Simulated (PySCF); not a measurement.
Al(H)2(Me)(AsH3) (CH8AlAs), SMILES [AsH3].[CH3][AlH2] (of its parts, which are bonded in the computed structure), neutral, multiplicity 1.

Geometry optimised at PBE0-D3(BJ)/def2-SVP.

Two levels are set side by side: PBE/def2-TZVP (PySCF) and B3LYP/def2-TZVP (PySCF). Same geometry, gas phase. Differences are taken from unrounded values.

| quantity | B3LYP |
|---|---|
| orbital gap (eV) | 6.79 |
| highest occupied level (eV) | -7.31 |
| lowest empty level (eV) | -0.52 |
| dipole moment (D) | 3.49 |
| mean polarisability (bohr³) | 76.9 |

Task: What does PBE give, and how far is it from B3LYP? (The exact figures need the calculation; the answer reports its results.)

Result: 
```json
[
 {"quantity": "orbital gap (eV)", "PBE": "5.15", "PBE minus B3LYP": "-1.63"},
 {"quantity": "highest occupied level (eV)", "PBE": "-6.27", "PBE minus B3LYP": "1.04"},
 {"quantity": "lowest empty level (eV)", "PBE": "-1.12", "PBE minus B3LYP": "-0.60"},
 {"quantity": "dipole moment (D)", "PBE": "3.47", "PBE minus B3LYP": "-0.03"},
 {"quantity": "mean polarisability (bohr³)", "PBE": "80.0", "PBE minus B3LYP": "3.1"}
]
```

PBE's occupied levels lie high since its potential decays too fast outside the molecule; exact exchange lowers them and widens the gap. PBE's more diffuse valence density responds more strongly to a field. Differences between two approximate levels are no errors against the true value.

Rough cost on one machine, each run with all the roots and properties that it gave: B3LYP against PBE within a factor of 2.
